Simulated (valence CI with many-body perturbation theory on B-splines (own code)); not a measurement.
## Level structure of Fr55+

Calculated by relativistic CI+MBPT: four valence electrons over a frozen Dirac-Fock core [Ar] 3d10, radial functions for each j: 9 s, 9 p, 8 d, 6 f, 3 g, 1 h, with the one-electron correlation potential Σ1 (screened to all orders), the two-electron term Σ2, the three-electron term Σ3, Breit, model QED; selected single and double excitations, second order for the rest, scaled by the run's own slope (own B-spline code, finite nucleus).

The last digits are not significant, and no measured levels were compared; by estimate large intervals hold to a few tenths of a per cent, small ones and those within an open d or f shell to about a per cent.

Levels 1 to 35 of 35, with energies above the lowest level, (4s^2 4p1/2^2) J=0. "Leading %" is the weight of the configuration and term that name the level; weights of strongly mixed levels are sums over their largest components and can fall short, so below about 35 % the name and the second component can differ from the true leading terms, or belong to a minority configuration. In the jj column 3d3/2^4 stands for four electrons in 3d with j = 3/2. Lifetimes count E1, E2, E3, M1 and M2 decay at the calculated energies, and are blank where another channel may lead or the interval is too uncertain; long ones can be off by a factor of two.

```csv
No.,Configuration,Term,J,E (Ry),Leading %,Lifetime,Second component,Leading jj
1,4s2 4p2,3P,0,0.000,68,,31 % 4s2 4p2 1S,4s^2 4p1/2^2 (100 %)
2,4s2 4p2,3P,1,16.478,100,14.3 ns,,4s^2 4p1/2 4p3/2 (100 %)
3,4s2 4p2,1D,2,16.872,65,213 ns,35 % 4s2 4p2 3P,4s^2 4p1/2 4p3/2 (99 %)
4,4s 4p3,3P°,2,26.157,47,23.7 ps,27 % 4s 4p3 5S°,4s 4p1/2^2 4p3/2 (98 %)
5,4s 4p3,3D°,1,27.507,32,724 fs,28 % 4s 4p3 1P°,4s 4p1/2^2 4p3/2 (94 %)
6,4s2 4p 4d,3F°,2,31.149,75,31.6 ps,20 % 4s2 4p 4d 1D°,4s^2 4p1/2 4d3/2 (99 %)
7,4s2 4p 4d,3D°,1,32.908,50,190 fs,28 % 4s2 4p 4d 1P°,4s^2 4p1/2 4d3/2 (94 %)
8,4s2 4p2,3P,2,33.654,64,4.46 ns,35 % 4s2 4p2 1D,4s^2 4p3/2^2 (99 %)
9,4s2 4p2,1S,0,34.507,68,4.16 ns,31 % 4s2 4p2 3P,4s^2 4p3/2^2 (99 %)
10,4s2 4p 4d,3P°,2,35.546,46,1.48 ps,34 % 4s2 4p 4d 3D°,4s^2 4p1/2 4d5/2 (97 %)
11,4s2 4p 4d,3F°,3,35.632,51,2.03 ps,26 % 4s2 4p 4d 1F°,4s^2 4p1/2 4d5/2 (98 %)
12,4s 4p2 4d,3D,1,40.941,45,10.2 ps,38 % 4s 4p2 4d 5F,4s 4p1/2^2 4d3/2 (99 %)
13,4s 4p2 4d,3D,2,41.299,30,10.2 ps,18 % 4s 4p2 4d 5F,4s 4p1/2^2 4d3/2 (97 %)
14,4s 4p3,3D°,2,42.273,49,1.51 ps,46 % 4s 4p3 5S°,4s 4p1/2 4p3/2^2 (97 %)
15,4s 4p3,3D°,3,43.102,97,1.95 ps,,4s 4p1/2 4p3/2^2 (97 %)
16,4s 4p3,3P°,0,43.632,95,1.01 ps,4 % 4s2 4p 4d 3P°,4s 4p1/2 4p3/2^2 (95 %)
17,4s 4p3,3P°,1,44.337,43,577 fs,20 % 4s 4p3 3D°,4s 4p1/2 4p3/2^2 (95 %)
18,4s 4p3,1D°,2,44.480,70,411 fs,15 % 4s 4p3 3D°,4s 4p1/2 4p3/2^2 (92 %)
19,4s 4p3,3S°,1,44.615,36,318 fs,23 % 4s 4p3 3D°,4s 4p1/2 4p3/2^2 (98 %)
20,4s 4p2 4d,3D,3,45.098,35,1.84 ps,19 % 4s 4p2 4d 5D,4s 4p1/2^2 4d5/2 (97 %)
21,4s 4p2 4d,3F,2,45.840,27,1.75 ps,22 % 4s 4p2 4d 1D,4s 4p1/2^2 4d5/2 (96 %)
22,4s2 4p 4d,3D°,2,49.123,49,217 fs,22 % 4s2 4p 4d 1D°,4s^2 4p3/2 4d3/2 (91 %)
23,4s2 4p 4d,3F°,3,49.289,46,304 fs,36 % 4s2 4p 4d 1F°,4s^2 4p3/2 4d3/2 (96 %)
24,4s2 4p 4d,3P°,1,49.298,55,253 fs,36 % 4s2 4p 4d 3D°,4s^2 4p3/2 4d3/2 (95 %)
25,4s2 4p 4d,3P°,0,49.303,95,268 fs,4 % 4s 4p3 3P°,4s^2 4p3/2 4d3/2 (95 %)
26,4s2 4p 4f,3G,3,51.417,71,2.52 ps,19 % 4s2 4p 4f 1F,4s^2 4p1/2 4f5/2 (98 %)
27,4s2 4p 4d,3F°,4,51.688,99,9.64 ns,,4s^2 4p3/2 4d5/2 (99 %)
28,4s2 4p 4f,3F,2,51.982,46,2.43 ps,30 % 4s2 4p 4f 1D,4s^2 4p1/2 4f5/2 (97 %)
29,4s2 4p 4d,3P°,2,52.155,44,2.69 ps,40 % 4s2 4p 4d 1D°,4s^2 4p3/2 4d5/2 (96 %)
30,4s2 4p 4f,3D,3,52.821,51,2.76 ps,30 % 4s2 4p 4f 3F,4s^2 4p1/2 4f7/2 (97 %)
31,4s2 4p 4f,3G,4,52.841,43,3.73 ps,30 % 4s2 4p 4f 1G,4s^2 4p1/2 4f7/2 (98 %)
32,4s2 4p 4d,3D°,3,53.317,61,734 fs,37 % 4s2 4p 4d 1F°,4s^2 4p3/2 4d5/2 (96 %)
33,4s2 4p 4d,1P°,1,53.614,63,1.17 ps,24 % 4s2 4p 4d 3P°,4s^2 4p3/2 4d5/2 (97 %)
34,4p4,3P,2,54.099,59,480 fs,28 % 4p4 1D,4p1/2^2 4p3/2^2 (87 %)
35,4p4,1S,0,54.839,56,506 fs,31 % 4p4 3P,4p1/2^2 4p3/2^2 (87 %)
```

The ionisation energy to 4s2 4p 2P°_1/2 of the next ion comes out as 3558.5 eV (NIST: 3556 ± 5 eV (theoretical)). All 35 levels together are meant to be complete up to 54.954 Ry.

Cost: the run behind this took 41 s on one thread of Arm Neoverse V2. The host was shared with other jobs.
